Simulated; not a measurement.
def2 core potentials replace the inner electrons of Sn.

Cartesian coordinates (Å):
```xyz
63

Sn     2.1316    -0.0126     0.8083
Sn     0.5209     2.8695     0.7849
Sn    -2.6473     2.9202    -0.0964
Sn    -4.4245     0.1881     0.3446
Sn    -2.8504    -2.7010     0.3586
Sn     0.3184    -2.7371     1.2414
O      1.2916     1.4634     2.1266
O     -1.3750     3.0904     1.6156
O     -3.6943     1.8248     1.4085
O     -3.8076    -1.3047     1.6621
O     -1.5844    -2.6842     2.0845
O      1.1959    -1.1916     2.3426
Sn     0.4131     0.2848     3.6968
Sn    -2.4576     2.0558     3.1559
Sn    -2.5808    -1.3400     3.4309
O     -1.4301     0.2645     2.6248
O     -0.6941     2.0007     4.3967
O     -3.5163     0.4638     4.1514
O     -0.8104    -1.2121     4.6570
O      1.4664     1.4837    -0.5045
O     -0.7473     2.8644    -0.9370
O     -3.5097     1.3641    -1.1829
O     -3.6051    -1.2796    -0.9664
O     -0.9548    -2.9174    -0.4653
O      1.3549    -1.6499    -0.2499
Sn     0.2669     1.5058    -2.2808
Sn    -2.7274    -0.1103    -2.5497
Sn     0.1445    -1.8726    -2.0060
O     -0.9015    -0.0882    -1.4677
O     -1.5029     1.3834    -3.5105
O     -1.6372    -1.8446    -3.2262
O      1.1799    -0.2909    -3.0353
H      1.3954     4.3329     0.9232
H     -3.4251     4.3994    -0.4549
H     -6.1306     0.2438     0.2626
H     -3.7354    -4.1582     0.2384
H      1.0860    -4.2178     1.6204
H      1.6839     0.3331     4.8515
H     -3.2475     3.3805     3.9097
H     -3.4595    -2.4647     4.3849
H     -0.4093     2.6646     5.0535
H     -4.3219     0.5374     4.6982
H     -0.5705    -1.7797     5.4144
H      1.1336     2.6504    -3.2237
H     -4.0039    -0.1541    -3.6961
H      0.9227    -3.2101    -2.7513
H     -1.7230     1.9306    -4.2884
H     -1.8293    -2.4037    -4.0030
H      2.1346    -0.3445    -3.2774
C      4.2766    -0.1207     0.3860
C      4.3602    -0.2469    -1.1023
C      4.3215    -1.5182    -1.7192
C      4.3227    -1.6350    -3.1165
C      4.3561    -0.4812    -3.9223
C      4.4034     0.7894    -3.3178
C      4.4022     0.9051    -1.9202
H      4.6581    -0.9982     0.9406
H      4.7189     0.8086     0.7911
H      4.2898    -2.4245    -1.0959
H      4.3090    -2.6316    -3.5828
H      4.3703    -0.5730    -5.0186
H      4.4524     1.6942    -3.9419
H      4.4334     1.9020    -1.4546
```
Charge +2, spin multiplicity 1.

Predict the LUMO, HOMO–LUMO gap, HOMO and total energy from CAM-B3LYP-D3(BJ)/def2-SVP // PBE-D3(BJ)/def2-SVP run with an electronic-structure code.


```
Item                  Result
-------------  -------------
LUMO                -6.36 eV
HOMO–LUMO gap        6.40 eV
HOMO               -12.76 eV
total energy   -4355.5668 Ha
```
